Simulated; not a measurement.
Gas-phase electronic energies from the program, PBE0-D4/def2-TZVP geometries. CCSD(T)/CBS adds triple-zeta CCSD(T) − MP2 to the extrapolated MP2 energy (def2 sets, frozen cores). This one scheme is used for every species. One conformer a species, not always the lowest.

Reaction (hydrogenolysis of a C–C bond): `C=CC[Si](F)(F)F` + H₂ → `C[Si](F)(F)F` + `C=C`

```csv
species,CCSD(T)/CBS(def2) energy (Eh)
`C=CC[Si](F)(F)F`,-705.83308
H₂,-1.17544
`C[Si](F)(F)F`,-628.55041
`C=C`,-78.48111
```

(1) Work out ΔE.

(2) What do rigid-rotor, harmonic-oscillator terms from PBE0-D4/def2-TZVP frequencies (298.15 K, 1 bar) make of the CCSD(T)/CBS value? (Best estimate.)

Largest T1 diagnostic among the species: 0.011.

Results:

(1) ΔE = (-628.55041) + (-78.48111) − (-705.83308) − (-1.17544) = -0.02300 Eh = -60.4 kJ/mol.

(2) The program gave: ΔZPE = +18.6 kJ/mol, ΔH = -45.6 kJ/mol, ΔS = 24 J/(mol·K), ΔG = -52.8 kJ/mol. Modes under 50 cm⁻¹ make the entropy rough.

From r2SCAN to r2SCAN0 (25 % exact exchange), in def2-TZVPP and without D4, ΔE moves by −3.2 kJ/mol. In def2-TZVPP, CCSD(T) changes the Hartree–Fock value by +22.8 kJ/mol (the triples alone add +4.8 kJ/mol) and MP2 changes it by +28.3 kJ/mol.

Wall-clock times of runs on species here (2 to 12 atoms): PBE0-D4/def2-TZVPP single point (4 runs), 0.05 to 3.9 s each; PBE0-D4/def2-TZVP vibrational analysis (4 runs), 0.15 s to 3.7 min each. They ran on 2 to 4 threads of AMD EPYC 7R13 or Arm Neoverse V2 (where recorded). Some hosts were shared, so the times are rough. The program was a development build.
